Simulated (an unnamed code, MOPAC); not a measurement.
CpY(cot), neutral singlet in the gas phase. The multiplicity was assumed; other spin states weren't computed. In the def2 sets core potentials replace the inner electrons of Y.

Z-matrix (Å, degrees):
```
Y
C 1 2.5302
H 2 1.0945 1 132.75
C 2 1.4206 3 112.43 1 -88.18
H 4 1.0945 2 112.43 3 0.02
C 4 1.4205 5 112.43 2 -176.32
H 6 1.0945 4 112.43 5 -0.02
C 2 1.4206 3 112.43 4 176.35
H 8 1.0945 2 112.43 3 -0.02
C 8 1.4205 9 112.43 2 176.31
H 10 1.0945 8 112.43 9 0.01
C 10 1.4206 11 112.43 8 176.33
H 12 1.0945 10 112.43 11 0.01
C 12 1.4205 13 112.43 10 176.35
H 14 1.0945 12 112.43 13 -0.01
C 14 1.4205 15 112.43 12 176.32
H 16 1.0945 14 112.43 15 0.02
C 1 2.6297 2 151.06 3 34.35
H 18 1.0921 1 118.36 2 116.15
C 18 1.4221 19 125.99 1 90.73
H 20 1.0921 18 126.00 19 -0.01
C 20 1.4222 21 125.99 18 -178.59
H 22 1.0921 20 125.99 21 0.00
C 22 1.4222 23 125.99 20 -178.57
H 24 1.0921 22 125.99 23 0.01
C 24 1.4222 25 125.99 22 -178.54
H 26 1.0921 24 125.99 25 0.00
```
Charge 0, multiplicity 1.

All levels are single points at this geometry (r2SCAN-D4/def2-SVP); Pople sets use spherical d functions. Orbital energies aren't observables, and empty levels follow the basis.

```
level                             HOMO (eV)  LUMO (eV)  gap (eV)  dipole (D)  vertical IE, Delta-SCF (eV)
--------------------------------  ---------  ---------  --------  ----------  ---------------------------
B3LYP-D3(BJ)/def2-TZVP in unnamed     -5.54      -0.67      4.87        1.21                         7.20
PBE-D3(BJ)/def2-TZVP in unnamed       -4.93      -1.37      3.56        1.11                         7.21
PBE0-D3(BJ)/def2-TZVP in unnamed      -5.72      -0.46      5.26        1.24                            –
r2SCAN-D4/def2-TZVP in unnamed        -5.02      -1.13      3.90        1.23                            –
PM6 in MOPAC                          -7.09      -0.94      6.14        3.42                            –
PM7 in MOPAC                          -7.40       0.09      7.49        4.68                            –
```

The unnamed code is an electronic-structure program.
